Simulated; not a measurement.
Basis sets compared for Ta(NSiMe3)Cl3 (C₃H₉Cl₃NSiTa). Total charge 0; singlet. Geometry PBE0-D4/def2-SVP. The program on 4 threads of Intel Xeon 6975P-C on a shared host; times are rough, and most runs start from earlier orbitals.

```tsv
atom	x (Å)	y (Å)	z (Å)
Ta1	2.784	0.940	0.386
N2	1.144	0.381	0.150
Si3	-0.521	-0.178	-0.075
C4	-1.199	0.680	-1.596
C5	-1.480	0.294	1.463
C6	-0.463	-2.036	-0.305
H7	-0.603	0.430	-2.487
H8	-2.241	0.376	-1.785
H9	-1.181	1.774	-1.469
H10	-2.532	-0.025	1.381
H11	-1.048	-0.183	2.356
H12	-1.464	1.384	1.616
H13	0.139	-2.303	-1.187
H14	-0.016	-2.525	0.574
H15	-1.476	-2.444	-0.446
Cl16	3.641	-0.305	2.127
Cl17	2.629	3.183	0.896
Cl18	3.887	0.558	-1.602
```

In the def2 sets Ta takes a core potential; there is no spin–orbit coupling.

Binding counts from free atoms (Ta quartet, N quartet, Si triplet, C triplet, H doublet, Cl doublet) in the same basis, without a counterpoise term.

```csv
level,functions,energy (Eh),HOMO (eV),LUMO (eV),binding per atom (eV),wall time
PBE-D4/def2-SVP,205,-1900.3740,-6.73,-2.79,4.23,2.3 s
PBE0-D4/def2-SVP,205,-1900.4922,-8.07,-2.10,4.15,3.8 s
```

Q: Estimate the rows for PBE-D4/def2-TZVP, PBE0-D4/def2-TZVP.

A: 
```
            level  functions  energy (Eh)  HOMO (eV)  LUMO (eV)  binding per atom (eV)  wall time
 PBE-D4/def2-TZVP        366   -1901.1637      -6.79      -2.96                   4.22      4.1 s
PBE0-D4/def2-TZVP        366   -1901.2746      -8.07      -2.20                   4.14       12 s
```
